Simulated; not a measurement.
Isolated molecules relaxed with PBE0-D4/def2-TZVP; ΔE leaves out vibrations. CCSD(T)/CBS adds triple-zeta CCSD(T) − MP2 to the extrapolated MP2 energy (def2 sets, frozen cores). Functionals use def2-TZVPP. B3LYP here is the variant with VWN-RPA as its local correlation; programs differ in this.

`BB1OC1F` + `F[Si@H]1C[C@@H]1Cl` → `FC1OB1Cl` + `B[C@@H]1C[Si@@H]1F`  (redistribution)

```csv
level,ΔE (kJ/mol)
ωB97X-V,-188.6
r2SCAN,-197.8
B3LYP,-187.9
HF/def2-QZVPP,-182.2
```

(1) What does CCSD(T)/CBS give? (An estimate is asked.)

Largest T1 diagnostic among the species: 0.016.

## Answers

(1) The calculation gave: -195.8 kJ/mol. The listed levels differ from it by 7.2, -2.0, 7.9, 13.6 kJ/mol.

From PBE to PBE0 (25 % exact exchange), in def2-TZVPP and without D4, ΔE moves by −4.4 kJ/mol. In def2-TZVPP, CCSD(T) changes the Hartree–Fock value by −17.0 kJ/mol (the triples alone add −3.7 kJ/mol) and MP2 changes it by −28.6 kJ/mol.

CCSD(T)/CBS has its own doubt, a few kJ/mol and more with outer-core shells, so smaller differences from it don't rank the levels.

Wall times of runs on species here (6 to 11 atoms): PBE0-D4/def2-TZVPP single point (4 runs), 1.2 to 4.6 s each; PBE0-D4/def2-TZVP vibrational analysis (2 runs), 46 s to 1.8 min each. They ran on 2 to 4 threads of various Arm Neoverse and Intel Xeon processors (where recorded). Some hosts were shared, and the program was a development build.
